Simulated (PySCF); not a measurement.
C₃H₂F₂O, SMILES FC1(F)C=CO1. Atoms are numbered in the order given.

```xyz
8

F     -1.1380     0.0227     1.0767
C     -0.3531     0.0635     0.0000
F     -1.1380     0.0227    -1.0767
C      0.8160     1.0304     0.0000
C      1.5813    -0.0672     0.0000
O      0.5816    -1.0402     0.0000
H      0.9330     2.1090     0.0000
H      2.6329    -0.3556     0.0000
```

The structure is a stationary point at B3LYP-D3(BJ)/def2-SVP.

Level of theory: M06-2X/def2-TZVP (PySCF).

Isolated molecule, no solvent.

| Quantity | Result |
|---|---|
| total energy | -390.38471 hartree |
| point group | Cs |
| highest occupied level | -8.86 eV |
| lowest empty level | 0.23 eV |
| orbital gap | 9.10 eV |
| dipole moment | 2.85 D |
| quadrupole, principal values (traceless, Buckingham form, about the centre of nuclear charge) | -5.18, 0.18, 5.00 D·Å |
| mean static polarisability | 36.0 bohr³ (5.33 Å³) |
| polarisability, principal values | 28.9, 36.9, 42.2 bohr³ |
